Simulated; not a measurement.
Zr(C5H4NH2)Cl3 (C5H6Cl3NZr) was relaxed with PBE-D4 (def2-SVP) in these states: charge +1 doublet, neutral singlet. The geometries follow in no particular order.

In the def2 sets Zr takes a core potential; there is no spin–orbit coupling.

A:

```tsv
atom	x (Å)	y (Å)	z (Å)
Zr1	-1.5752	-0.4849	0.1182
C2	0.9137	0.0542	-0.6159
N3	1.3614	-0.2979	-1.8307
C4	0.2616	1.3118	-0.2757
C5	0.0150	1.2896	1.1060
C6	0.4498	0.0059	1.6382
C7	0.9660	-0.7671	0.5863
H8	1.8016	-1.2084	-1.9958
H9	1.2788	0.3321	-2.6348
H10	0.0725	2.1433	-0.9662
H11	-0.4276	2.1045	1.6946
H12	0.3865	-0.2998	2.6914
H13	1.3993	-1.7725	0.6575
Cl14	-2.9471	-0.1696	1.9688
Cl15	-1.4249	-2.7627	-0.3804
Cl16	-2.5315	0.5215	-1.7612
```

B:

```xyz
16

Zr   -0.996   -0.748    0.808
C     0.989    0.552   -0.088
N     2.029    0.883    0.754
C     0.860   -0.660   -0.846
C    -0.365   -0.598   -1.586
C    -1.016    0.621   -1.260
C    -0.200    1.323   -0.316
H     1.834    1.581    1.472
H     2.614    0.115    1.084
H     1.587   -1.480   -0.867
H    -0.746   -1.374   -2.261
H    -1.990    0.954   -1.638
H    -0.428    2.292    0.141
Cl   -3.078   -1.720    0.223
Cl   -1.422    0.744    2.617
Cl    0.327   -2.486    1.763
```

Judge from the bond lengths which geometry belongs to which state (an estimate).

A is the charge +1 doublet (Zr1–C2 2.650 Å, Zr1–C7 2.599 Å, Zr1–C4 2.600 Å); B is the neutral singlet (Zr1–C2 2.536 Å, Zr1–C7 2.487 Å, Zr1–C4 2.487 Å).

Of two timed runs behind this (PBE-D4/def2-SVP relaxation; inputs of 16 atoms), the shorter needed 14 s of wall time and the longer 34 s, on one NVIDIA H100 GPU, with 2 threads of AMD EPYC 7R13. Launch command: `dft run in.yaml --threads 2 --pin off --events-out ev --progress --plain --max-ram 22528MiB --backend cuda --devices 0, --max-vram 18GiB`. The hosts and some GPUs were shared with other jobs. The program was a development build.
